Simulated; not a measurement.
Reaction (redistribution): `[F][AlH][CH2][SiH3]` + `B[CH]([SiH3])[GeH3]` → `[BH2][AlH][CH2][SiH3]` + `F[CH]([SiH3])[GeH3]`

Isolated molecules relaxed with PBE0-D4/def2-TZVP; ΔE leaves out vibrations. CCSD(T)/CBS is the MP2 limit (def2-TZVPP, def2-QZVPP) plus CCSD(T) − MP2 in def2-TZVPP, frozen cores. DFT in def2-TZVPP. For Ge outer-core shells are correlated without core-valence functions, which leaves a few kJ/mol of doubt a bond. Scalar relativity is left out up to krypton. One conformer a species, not always the lowest.

```json
{"level": "PBE-D4", "ΔE (eV)": "3.77"}
{"level": "HF/def2-QZVPP", "ΔE (eV)": "3.88"}
{"level": "MP2/CBS(def2)", "ΔE (eV)": "4.32"}
{"level": "CCSD/CBS(def2)", "ΔE (eV)": "4.03"}
```

Task: What does CCSD(T)/CBS give? (Estimate.)

Result: the program gave: +4.05 eV. The listed levels differ from it by -0.28, -0.17, 0.27, -0.02 eV.

Largest T1 diagnostic among the species: 0.012.

From PBE to PBE0 (25 % exact exchange), in def2-TZVPP and without D4, ΔE moves by +0.11 eV. In def2-TZVPP, CCSD(T) changes the Hartree–Fock value by +0.15 eV (the triples alone add +0.02 eV) and MP2 changes it by +0.42 eV. The D4 term adds +0.06 eV with B3LYP and +0.03 eV with PBE0; it sums over pairs of atoms, weighted by their polarisabilities, and B3LYP, whose exchange is more repulsive, gets the larger term.

B3LYP here is the variant with VWN-RPA as its local correlation; programs differ in this.

CCSD(T)/CBS has its own doubt, a few kJ/mol and more with outer-core shells, so smaller differences from it don't rank the levels.

Wall-clock times of runs on species here (10 to 13 atoms): PBE-D4/def2-TZVPP single point (4 runs), 2.7 to 3.9 s each; MP2/def2-QZVPP single point (4 runs), 25 to 38 s each; PBE0-D4/def2-TZVP relaxation (4 runs), 24 to 96 s each; CCSD(T)/def2-TZVPP single point (4 runs), 1.7 to 9.5 min each. They ran on 2 to 4 threads of Arm Neoverse V1 or Arm Neoverse V2. The hosts were shared with other jobs. The program was a development build.
